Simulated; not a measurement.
CH3, charge +1, singlet, geometry from GFN2-xTB (a state made from the parent by changing its charge); WB97X-V/def2-SVP.

The input:
Input:
```yaml
crystal:
  periodic: [false, false, false]
  atoms:
    - {symbol: C, position_ang: [0.00000000, 0.00000000, 0.00000000]}
    - {symbol: H, position_ang: [-0.02919909, 1.10223453, -0.00753304]}
    - {symbol: H, position_ang: [0.96917603, -0.52580274, 0.00772045]}
    - {symbol: H, position_ang: [-0.93997694, -0.57643180, -0.00018741]}
basis:
  gaussian:
    orbitals: def2-SVP
hamiltonian:
  xc: {name: wB97X-V}
total_charge: 1
accuracy: high
```

What the program printed (banner, timings and long lists left out):

```
Functional definition: wB97X-V
621 factors; integrals over basis functions are off by at most 2.2e-9 eV
158 factors; integrals over basis functions are off by at most 2.5e-9 eV
mean field evaluation 1: about -1072.2945 eV, gradient 1.7e1 eV
mean field evaluation 2: about -1072.9157 eV, gradient 7.1e0 eV
mean field evaluation 4: about -1073.0359 eV, gradient 2.5e-1 eV
mean field evaluation 8: about -1073.0375 eV, gradient 2.0e-3 eV
mean field evaluation 16: about -1073.0375 eV, gradient 1.0e-8 eV
mean field -1073.03745262 eV, -39.4333990530 hartree, gradient 9.9e-9 eV, S^2 0.000000; 0 other end points of the search recorded, 0 dependent functions left out
reference -1073.03745253 eV, -39.4333990496 hartree; 4, 4 occupied and 25, 25 virtual orbitals, 621 factors
Total energy: -1073.03745253 eV, -39.4333990496 hartree
```
